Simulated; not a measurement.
The numbers below are computed, except where a source is named.
The table gives one normalised radial function P(r) = r R(r) of Th13+ in [Kr] 4d10 4f14 5s1 5p6 5d10 (r in bohr). Code: a radial shooting solver on a logarithmic mesh with Libxc functionals. Model: non-relativistic Kohn-Sham, PBE, spin-polarised, spherical densities, point nucleus; open shells are filled with parallel spins first (spin-orbit coupling, left out, can overturn this in heavy ions); relativity is left out, which matters for an element this heavy.

r,P
0.0007295,0.0000
0.0009576,0.0000
0.001247,0.0000
0.001637,0.0000
0.002148,0.0001
0.00282,0.0002
0.003701,0.0005
0.004819,0.0010
0.006326,0.0022
0.008303,0.0046
0.0109,0.0097
0.01431,0.0199
0.01878,0.0394
0.02445,0.0737
0.03209,0.1330
0.04212,0.2236
0.05529,0.3412
0.07258,0.4545
0.0945,0.4921
0.124,0.3612
0.1628,0.0092
0.2137,-0.4495
0.2805,-0.7076
0.3653,-0.4792
0.4794,0.2249
0.6293,0.9733
0.826,1.2619
1.084,0.9810
1.412,0.4967
1.853,0.1491
2.432,0.0234

Which n and l does it have? It may be an empty orbital.

Answer. n = 5, l = 2: the number of nodes gives n - l - 1 = 2, the rise at small r (about r^(l+1)) gives l, and the extent must fit the shell. The curve is that of 5d up; the table hardly tells the two spins apart. 5d up: eigenvalue -282.27 eV, 2 radial nodes at r = 0.164, 0.444 bohr, <r> = 0.880 bohr, 90 % of the charge inside 1.26 bohr.

Time and hardware: the calculation behind this took 0.16 s (wall time) on one thread (processor not recorded).
